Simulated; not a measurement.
Species: Lr III. Configuration: [Rn] 5f14 7s1. All-electron calculation, scalar-relativistic Kohn-Sham, PBEsol, spin-unpolarised, spherical densities, finite nucleus; Fermi nuclear charge, rms radius 5.95 fm (estimated from 0.836 A^(1/3) + 0.57 fm). Program: a radial shooting solver on a logarithmic mesh with Libxc functionals.

Local quantities along the radius. ELF = 1/(1 + alpha^2) is the electron localisation function; alpha = (tau - tau_W)/tau_unif compares the Pauli kinetic energy density with that of the uniform gas; s = |grad rho|/(2 (3 pi^2)^(1/3) rho^(4/3)) is the reduced gradient; 4 pi r^2 rho is in e/bohr. tau is taken from the large components.

r (bohr),ELF,alpha,s,4 pi r^2 rho
0.0004858,1.000,0.01315,1.367,17.28
0.0006636,1.000,0.01519,1.159,25.41
0.0009066,1.000,0.01809,0.9959,36.71
0.001249,0.999,0.02250,0.8697,52.35
0.001706,0.999,0.02922,0.7823,71.94
0.00233,0.998,0.04039,0.7263,95.28
0.003183,0.996,0.06055,0.6996,120.1
0.004349,0.990,0.1006,0.7012,142.0
0.005942,0.966,0.1890,0.7283,154.3
0.008182,0.856,0.4094,0.7656,152.3
0.01118,0.560,0.8867,0.7439,139.7
0.01527,0.340,1.393,0.5502,134.2
0.02086,0.448,1.110,0.3175,155.8
0.0285,0.699,0.6559,0.3030,196.0
0.03894,0.725,0.6165,0.4206,207.6
0.05362,0.439,1.130,0.4577,175.0
0.07326,0.409,1.203,0.2274,174.1
0.1001,0.686,0.6773,0.2617,206.2
0.1367,0.524,0.9537,0.4322,166.5
0.1868,0.369,1.307,0.2025,136.5
0.2552,0.701,0.6538,0.2603,154.7
0.3514,0.483,1.035,0.5326,92.17
0.4801,0.375,1.290,0.2610,57.08
0.6559,0.638,0.7526,0.3293,53.99
0.896,0.489,1.023,0.4729,33.37
1.224,0.495,1.010,0.5557,18.05
1.686,0.451,1.102,0.8790,7.512
2.303,0.181,2.126,1.412,2.128
3.146,0.122,2.683,1.831,0.5807
4.298,0.397,1.233,3.393,0.1401
5.872,0.698,0.6575,9.886,0.01399
8.022,0.585,0.8417,45.58,0.0003309

On this mesh the ELF has minima near r = 0.015, 0.062, 0.16, 0.41, 1.1, 2.7 bohr, which separate the shells, and maxima near 0.033 (0.75), 0.10 (0.69), 0.26 (0.70), 0.66 (0.64), 1.4 (0.51).

Self-consistent cycle (total energy in hartree, residual of the potential): 1: -37458.52000, 3e+01; 2: -37481.75627, 1e+01; 3: -37483.61227, 2e+00; 4: -37482.48821, 1e+00; 5: -37482.73177, 2e-01; 6: -37482.75370, 5e-02; 7: -37482.75556, 1e-02; 8: -37482.75563, 4e-03; 9: -37482.75564, 6e-04; 10: -37482.75564, 2e-04; 11: -37482.75564, 2e-05; 12: -37482.75564, 6e-07; 13: -37482.75564, 6e-08; 14: -37482.75564, 2e-08.

Cost: the calculation behind this took 0.24 s of wall time on one thread of Arm Neoverse N1. The host was shared with other jobs, which can slow a run.
